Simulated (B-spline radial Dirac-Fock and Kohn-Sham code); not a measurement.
# Np⁴⁺: photoemission with 168 eV photons

System: Np⁴⁺, [Rn] 5f3.

Input file task.json (cfg lists n, l and occupation; rrms is the nuclear radius in fm):

```json
{"items": [{
  "Z": 93,
  "q": 4,
  "cfg": [[1, 0, 2], [2, 0, 2], [2, 1, 6], [3, 0, 2], [3, 1, 6], [3, 2, 10], [4, 0, 2], [4, 1, 6], [4, 2, 10], [4, 3, 14], [5, 0, 2], [5, 1, 6], [5, 2, 10], [5, 3, 3], [6, 0, 2], [6, 1, 6]],
  "A": 237,
  "rrms": 5.7436,
  "do": ["binding", "quiet", "photo"],
  "hv": [34.7, 37.6, 55.1, 63.5, 168.0, 210.0, 246.0, 434.0, 848.0, 861.0, 865.0, 1380.0, 2480.0, 2770.0, 3000.0, 9420.0, 26300.0, 27200.0, 41100.0, 87100.0, 89700.0, 94300.0, 136000.0, 146000.0]
}]}
```

Launch: `python xray_run.py task.json out`

Model: Dirac-Hartree-Slater photoionisation with all multipoles and Dirac-Fock thresholds. Program: a radial B-spline solver. The asymmetry parameter β is from the dipole term alone. Kinetic energies are from the vacuum level. Open shells are spread statistically over j, without multiplet splitting.

| subshell | electrons | binding (eV) | kinetic (eV) | σ (kb) | β |
| --- | --- | --- | --- | --- | --- |
| 5d3/2 | 4 | 159.6 | 8.37 | 794 | 0.85 |
| 5d5/2 | 6 | 150.8 | 17.19 | 824 | 1.61 |
| 5f5/2 | 1.29 | 46.96 | 121.0 | 55.1 | 1.44 |
| 5f7/2 | 1.71 | 45.98 | 122.0 | 58.5 | 1.59 |
| 6s | 2 | 96.01 | 71.99 | 43.4 | 0.32 |
| 6p1/2 | 2 | 72.93 | 95.07 | 73.2 | 0.79 |
| 6p3/2 | 4 | 61.80 | 106.2 | 121 | -0.32 |

Branching ratios of the spin-orbit partners (statistical value in brackets): 5d 1.04 (1.50), 5f 1.06 (1.33), 6p 1.65 (2.00).

At such low photon energies correlation between channels can change these cross sections by tens of per cent.

Run: 17 s of CPU time on 1 thread of Neoverse-N1 (shared host), peak memory 0.50 GiB.

Values without a named source are computed, but for edge energies of neutral atoms, which are taken from tables.
